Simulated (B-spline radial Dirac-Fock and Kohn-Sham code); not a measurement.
Method: ΔSCF Dirac-Fock with Breit, self-energy and vacuum polarisation, finite nucleus, configuration average. Computed with an atomic code on a B-spline grid. Free neutral atoms.

**Question.** Order these X-ray lines by photon energy, lowest first.
A. At Lγ6
B. No Lℓ
C. Ra Lβ4
D. Cf Lγ5
E. Cf Lγ3
F. Rh Kβ2''

**Answer.** B (14166.3 eV), C (14748.6 eV), A (16736.2 eV), F (23165.8 eV), D (23286.9 eV), E (24722.7 eV).
